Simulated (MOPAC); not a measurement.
Species: NH5F (charge +1, singlet). SMILES: F.[NH4+]

Atoms: N1, H2, H3, H4, F5, H6, H7. Bonds: N1-H2, N1-H3, N1-H4, N1-H7, F5-H6.

Bond lengths (Å) and angles (degrees) optimised at AM1 with MOPAC; PM7 with MOPAC; MNDO with MOPAC, each started from the B3LYP-D3(BJ)/def2-TZVP structure (unnamed code) of the last column. A row stands for all coordinates that are equal there. No wavenumbers were computed at MNDO, so these may be saddle points.

```csv
coordinate,AM1,PM7,MNDO,B3LYP-D3(BJ)/def2-TZVP
N1-H2,1.036,1.029,1.023,1.036
N1-H3,1.023,1.028,1.023,1.023
F5-H6,0.825,0.902,0.959,0.932
H2-N1-H3,109.4,109.2 to 109.7,109.5,109.4
H2-N1-H4,109.6,109.7,109.6,110.1
H3-N1-H7,109.5,109.2,109.4,109.2
```

A range marks coordinates that this level makes unequal.

Mean signed difference of all 5 bond lengths from B3LYP-D3(BJ)/def2-TZVP: AM1 -0.021 Å, PM7 -0.004 Å, MNDO 0.003 Å.
